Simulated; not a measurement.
Values are calculated unless marked as measured or tabulated.
The thallium ion Tl58+, 23 electrons, occupied as [Ne] 3s2 3p4 3d5 4p2 (not the ground configuration). Level of theory: scalar-relativistic Kohn-Sham, SCAN, spin-unpolarised, spherical densities, finite nucleus; meta-GGA in the generalised Kohn-Sham scheme; Fermi nuclear charge, rms radius 5.4759 fm (a radial shooting solver on a logarithmic mesh with Libxc functionals).

Radial electron density D(r) = 4 pi r^2 rho(r):

```
   r/bohr * D(r) (the largest magnitude, 143, reaches the edge; | marks zero)
 0.000784 |  *
0.0008839 |   *
0.0009966 |   *
 0.001124 |    *
 0.001257 |     *
 0.001417 |      *
 0.001598 |        *
 0.001802 |         *
 0.002015 |           *
 0.002272 |             *
 0.002562 |               *
 0.002865 |                 *
  0.00323 |                    *
 0.003642 |                      *
 0.004107 |                         *
 0.004593 |                            *
 0.005179 |                               *
 0.005839 |                                  *
 0.006584 |                                     *
 0.007364 |                                       *
 0.008303 |                                         *
 0.009362 |                                          *
  0.01056 |                                          *
  0.01181 |                                          *
  0.01331 |                                         *
  0.01501 |                                        *
  0.01679 |                                      *
  0.01893 |                                     *
  0.02134 |                                    *
  0.02406 |                                     *
  0.02691 |                                       *
  0.03035 |                                          *
  0.03421 |                                             *
  0.03858 |                                                  *
  0.04315 |                                                     *
  0.04865 |                                                      *
  0.05485 |                                                     *
  0.06135 |                                                 *
  0.06917 |                                            *
  0.07799 |                                      *
  0.08794 |                                 *
  0.09836 |                               *
   0.1109 |                               *
    0.125 |                                *
    0.141 |                                *
   0.1577 |                              *
   0.1778 |                         *
   0.2005 |                   *
    0.226 |             *
   0.2528 |        *
    0.285 |     *
   0.3214 |    *
   0.3595 |   *
   0.4053 |  *
    0.457 |*
   0.5152 |*
   0.5763 *
   0.6498 *
   0.7326 *
    0.826 *
   0.9239 *
```

D(r) has 3 maxima, at r = 0.0106, 0.0490, 0.135 bohr, and minima at 0.0217, 0.105 bohr, inside which lie 1.93, 11.28 electrons.

Timing: the run behind this took 0.1 s on one thread (processor not recorded).
